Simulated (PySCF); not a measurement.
Species: C4H10OSi (charge +1 and doublet state).
Numbering: `[CH3:1][CH+:2][CH:3][CH2:4][O:5][SiH3:6]` (hydrogens: H7, H8, H9 on C1; H10 on C2; H11 on C3; H12, H13 on C4; H14, H15, H16 on Si6)

Cartesian coordinates in Å at the GFN2-xTB level; atoms count from 1:
```
atom  x, y, z in Å
C1    -2.8353   -0.0891    0.8109
C2    -1.3922   -0.0135    0.5878
C3    -0.7512   -0.5846   -0.4604
C4     0.7044   -0.5092   -0.7025
O5     1.4082    0.2337    0.2092
Si6    2.9244    0.7543    0.5138
H7    -3.2524    0.9174    0.9090
H8    -3.0369   -0.5584    1.7789
H9    -3.3541   -0.6317    0.0257
H10   -0.8070    0.5355    1.3156
H11   -1.3055   -1.1497   -1.1980
H12    0.8726   -0.1244   -1.7258
H13    1.1042   -1.5405   -0.7455
H14    3.0657    0.3509    1.9188
H15    2.7487    2.2135    0.4377
H16    3.8988    0.2048   -0.4191
```

The hyperfine couplings belong to this conformer and change with its torsions.

Level of theory: UKS B3LYP, pcH-1 on C H O Si, non-relativistic, mean-field spin-orbit, GIAO (PySCF). The structure is a single GFN2-xTB conformer in the gas phase; no vibrational or solvent corrections. A GFN2-xTB geometry isn't a minimum of the functional, and hyperfine couplings can be far from their values at a DFT geometry, by a factor of two or more for some ions and for spin on atoms past the first row. No stability test was run, so a lower SCF solution isn't excluded.

The largest Mulliken spin populations are on C2 (+0.35), C3 (+0.28), O5 (+0.15) and H13 (+0.09).

Problem. McConnell's relation a(H) = Q·ρ ties the coupling of a proton on a planar π carbon to the spin population of that carbon. What Q do the computed values give?

Solution. 
| H | C | ρ(C) | a(H) (G) | a/ρ (G) |
| --- | --- | --- | --- | --- |
| H10 | C2 | +0.349 | -8.01 | -23.0 |
| H11 | C3 | +0.282 | -6.49 | -23.0 |

A least-squares line through the origin gives Q = -23.0 G with Mulliken populations. In McConnell's picture π spin on carbon polarises the C–H bond and leaves opposite spin at the proton, which makes Q negative, as found here.

Couplings in gauss use g_iso = 2.0045.

Cost: the PySCF run behind this (16 atoms in its input) took 64 s (wall time) on one thread of Arm Neoverse V2, with a peak memory of 0.92 GiB. The host was shared with other jobs.
